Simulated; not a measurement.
Basis sets compared for cis-Zr(THF)2Cl4 (C8H16Cl4O2Zr). Charge 0, multiplicity 1. Geometry PBE-D4/def2-SVP. The program on 2 threads of AMD EPYC 7R13 on a shared host and a share (18 GiB) of an NVIDIA H100 80GB HBM3; times are rough, and most runs start from earlier orbitals.

```xyz
31

C    -0.951   -1.659   -0.325
C    -0.373   -3.036   -0.027
C    -0.794   -3.247    1.433
C    -0.575   -1.866    2.037
C     1.631    0.997   -0.343
C     2.172    1.300   -1.735
C     1.447    2.607   -2.080
C     0.048    2.355   -1.534
Cl   -1.516    3.678    1.355
Cl   -2.883    0.642    2.998
Cl    0.641    1.147    2.737
Cl   -2.812    0.974   -0.588
O    -0.840   -0.933    0.936
O     0.258    1.493   -0.365
Zr   -1.333    1.305    1.319
H    -0.404   -1.083   -1.098
H    -2.022   -1.690   -0.612
H    -0.763   -3.809   -0.717
H     0.735   -3.026   -0.115
H    -1.866   -3.529    1.488
H    -0.208   -4.028    1.954
H    -1.266   -1.609    2.863
H     0.468   -1.694    2.376
H     1.599   -0.078   -0.082
H     2.175    1.532    0.462
H     3.276    1.391   -1.740
H     1.891    0.498   -2.450
H     1.920    3.462   -1.555
H     1.437    2.834   -3.164
H    -0.482    3.262   -1.186
H    -0.608    1.806   -2.241
```

In the def2 sets Zr takes a core potential; there is no spin–orbit coupling. Single mean-field runs in def2-TZVP are fitted with def2-universal-jkfit.

Binding counts from free atoms (C triplet, Cl doublet, O triplet, Zr triplet, H doublet) in the same basis, without a counterpoise term.

| level | functions | energy (Eh) | HOMO (eV) | LUMO (eV) | binding per atom (eV) | wall time |
| --- | --- | --- | --- | --- | --- | --- |
| PBE-D4/def2-SVP | 323 | -2350.9270 | -6.54 | -2.33 | – | 6.5 s |
| PBE0-D4/def2-SVP | 323 | -2351.1119 | -7.94 | -1.61 | 4.34 | 6.5 s |

Estimate the rows for PBE-D4/def2-TZVP (with forces), PBE0-D4/def2-TZVP.


| level | functions | energy (Eh) | HOMO (eV) | LUMO (eV) | binding per atom (eV) | wall time |
| --- | --- | --- | --- | --- | --- | --- |
| PBE-D4/def2-TZVP (with forces) | 594 | -2352.0674 | -6.69 | -2.51 | – | 5.5 s |
| PBE0-D4/def2-TZVP | 594 | -2352.2375 | -8.04 | -1.74 | 4.27 | 6 s |
